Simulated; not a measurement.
The numbers below are computed, except where a source is named.
Ionisation ladder of thulium, from Tm22+ to Tm43+. Each ion is in the ground configuration listed by NIST, and IE = E(next ion) - E(this ion). Code: a radial shooting solver on a logarithmic mesh with Libxc functionals. Model: scalar-relativistic Kohn-Sham, r2SCAN, spin-polarised, spherical densities, finite nucleus; open shells are filled with parallel spins first (spin-orbit coupling, left out, can overturn this in heavy ions); meta-GGA in the generalised Kohn-Sham scheme; Fermi nuclear charge, rms radius 5.2256 fm.

| species | configuration | IE, Delta-SCF (eV) | -e(HOMO) (eV) | HOMO | IE, NIST (eV) | kind | error (eV) |
|---|---|---|---|---|---|---|---|
| Tm22+ | [Kr] 4d10 4f1 | 608.75 | 587.58 | 4f up | 603 | theory | +5.7 |
| Tm23+ | [Kr] 4d10 | 831.54 | 810.83 | 4d | 825 | theory | +6.5 |
| Tm24+ | [Kr] 4d9 | 874.06 | 853.16 | 4d down | 866 | theory | +8.1 |
| Tm25+ | [Kr] 4d8 | 916.95 | 895.89 | 4d down | 911 | theory | +6.0 |
| Tm26+ | [Kr] 4d7 | 960.16 | 938.96 | 4d down | 958 | theory | +2.2 |
| Tm27+ | [Kr] 4d6 | 1003.6 | 982.31 | 4d down | 1004 | theory | -0.4 |
| Tm28+ | [Kr] 4d5 | 1064.0 | 1041.7 | 4d up | 1050 | theory | +14.0 |
| Tm29+ | [Kr] 4d4 | 1109.8 | 1087.3 | 4d up | 1110 | theory | -0.2 |
| Tm30+ | [Kr] 4d3 | 1155.9 | 1133.3 | 4d up | 1157 | theory | -1.1 |
| Tm31+ | [Kr] 4d2 | 1202.3 | 1179.6 | 4d up | 1207 | theory | -4.7 |
| Tm32+ | [Kr] 4d1 | 1249.0 | 1226.1 | 4d up | 1255 | theory | -6.0 |
| Tm33+ | [Kr] | 1464.8 | 1442.2 | 4p | 1442 | theory | +22.8 |
| Tm34+ | [Ar] 3d10 4s2 4p5 | 1511.3 | 1489.0 | 4p down | 1490 | theory | +21.3 |
| Tm35+ | [Ar] 3d10 4s2 4p4 | 1556.5 | 1534.9 | 4p down | 1542 | theory | +14.5 |
| Tm36+ | [Ar] 3d10 4s2 4p3 | 1621.1 | 1597.7 | 4p up | 1591 | theory | +30.1 |
| Tm37+ | [Ar] 3d10 4s2 4p2 | 1668.9 | 1645.9 | 4p up | 1706 | theory | -37.1 |
| Tm38+ | [Ar] 3d10 4s2 4p1 | 1715.4 | 1693.2 | 4p up | 1761 | theory | -45.6 |
| Tm39+ | [Ar] 3d10 4s2 | 1894.9 | 1875.3 | 4s | 1889 | theory | +5.9 |
| Tm40+ | [Ar] 3d10 4s1 | 1950.2 | 1930.4 | 4s up | 1945 | semi-emp. | +5.0 |
| Tm41+ | [Ar] 3d10 | 3322.8 | 3268.1 | 3d | 3298 | theory | +24.8 |
| Tm42+ | [Ar] 3d9 | 3435.7 | 3380.7 | 3d down | 3409 | theory | +26.7 |
| Tm43+ | [Ar] 3d8 | 3549.6 | 3494.2 | 3d down | 3528 | theory | +21.6 |

Reference values: NIST Atomic Spectra Database (exp. = measured, semi-emp. = semi-empirical, theory = theoretical value adopted there). Errors are taken from the NIST values before rounding. The ionisation energy per charge of the ion left behind rises most, in proportion, at Tm41+ ([Ar] 3d10), from 47.565 to 79.113 eV. Open shells are spherical and high-spin; term and fine-structure splittings are not resolved. Spin-orbit splitting is averaged out at the scalar-relativistic level.

Cost: 23 timed runs behind this took 0.12 to 0.19 s of wall time each (median 0.16 s), on one thread (processor not recorded).
